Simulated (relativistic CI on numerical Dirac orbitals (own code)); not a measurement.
# Judd-Ofelt analysis for Bk5+

Calculated at this level of theory: Dirac-Coulomb-Breit CI, separate exchange-only KLI orbitals for each configuration, a model potential for QED, unscaled Slater integrals (own radial code, finite nucleus).

Configuration 5f6 alone, in intermediate coupling. Take Ω₂ = 6.95, Ω₄ = 0.57, Ω₆ = 0.82 (10⁻²⁰ cm²) and refractive index n = 1.74 as given. A_ED = 64π⁴e²ν³ n(n² + 2)²/[27h(2J + 1)] Σ Ω_λ |U^λ|², in Gaussian units with ν in cm⁻¹, and A_MD is n³ times the free-ion magnetic-dipole rate; a dash marks a rate that is forbidden or under 2 % of the level's free-ion decay.

Emitting level 7F_2 at 7320 cm⁻¹ (radiative decay alone: multiphonon quenching in a host is left out, and the level can lie too high or too low):

```
  To  ν (cm⁻¹)  U² squared  U⁴ squared  U⁶ squared  Free-ion A(M1) (s⁻¹)
7F_0      7320      0.0964      0.0000      0.0000                     -
7F_1      3651      0.0424      0.0000      0.0000                  4.71
```

Give the rates, branching ratios and the radiative lifetime.

The rates are:

| To | λ (nm) | A_ED (s⁻¹) | A_MD (s⁻¹) | β (%) |
| --- | --- | --- | --- | --- |
| 7F_0 | 1366 | 186 | 0 | 84.2 |
| 7F_1 | 2739 | 10.2 | 24.8 | 15.8 |

τ_rad = 4.53e-03 s. Computed level positions enter as ν³, so measured ones would change the rates. For the strongest line (1366 nm) and an assumed effective width Δλ = 56 nm (300 cm⁻¹), the Füchtbauer-Ladenburg formula σ = λ⁴A/(8πcn²Δλ) gives a peak emission cross-section of 0.51 × 10⁻²⁰ cm².

Run time: the run behind this needed 0.22 s (wall time) on one thread (processor not recorded).
